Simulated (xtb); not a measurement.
xtb input:

```bash
xtb mol.xyz --gfn 1 --sp --chrg -1 --uhf 0
```
mol.xyz:
```
9

C      1.86876872     0.04638959    -0.53613700
C      0.61395584    -0.26613624    -0.00840916
C     -0.64956127     0.22916810    -0.25195757
O     -1.73327986    -0.08215554     0.64450391
H      1.97774816     0.77605198    -1.33489621
H      2.70547359    -0.62525058    -0.37841544
H      0.61342020    -1.06267994     0.74415374
H     -0.83846975     1.10245060    -0.87304276
H     -1.59091320     0.41014369     1.46519168
```

**Question.** What final total energy does it print?

**Answer.** -13.86027 Eh (GFN1-xTB).
